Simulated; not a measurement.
Reactions of `[CH3][Sn]([F])([F])[C]#N`.

Calculated with an electronic-structure code (gas phase, PBE0-D4/def2-TZVP geometries, no zero-point term in ΔE). CCSD(T)/CBS is the MP2 limit (def2-TZVPP, def2-QZVPP) plus CCSD(T) − MP2 in def2-TZVPP, frozen cores. This one scheme is used for every species. DFT in def2-TZVPP. def2 core potentials past Kr. For Br, Sn outer-core shells are correlated without core-valence functions, which leaves a few kJ/mol of doubt a bond. Scalar relativity is left out up to krypton. One conformer a species, not always the lowest.

```
                                                            reaction  B2PLYP (kJ/mol)  B97M-V (kJ/mol)  CCSD(T)/CBS(def2) (kJ/mol)
`[CH3][Sn]([F])([F])[C]#N` + HBr → `[CH3][Sn]([F])([F])[Br]` + `C#N`              -92              -93                         -94
`[CH3][Sn]([F])([F])[C]#N` + H₂S → `[CH3][Sn]([F])([F])[SH]` + `C#N`              -54              -56                         -54
 `[CH3][Sn]([F])([F])[C]#N` + H–F → `[CH3][Sn]([F])([F])[F]` + `C#N`              -50              -57                         -42
`[CH3][Sn]([F])([F])[C]#N` + HCl → `[CH3][Sn]([F])([F])[Cl]` + `C#N`              -79              -84                         -78
```

Largest T1 diagnostic: 0.014, for `C#N`.

Wall-clock times of runs on species here (2 to 9 atoms): PBE0-D4/def2-TZVPP single point (10 runs), 0.15 to 11 s each on 2 to 4 threads; MP2/def2-QZVPP single point (5 runs), 2.4 to 22 s each on 2 to 4 threads, plus one NVIDIA H100 GPU for 2 of the runs. They ran on AMD EPYC 7R13 or Arm Neoverse V2 (where recorded). Some hosts and some GPUs were shared with other jobs. The program was a development build.
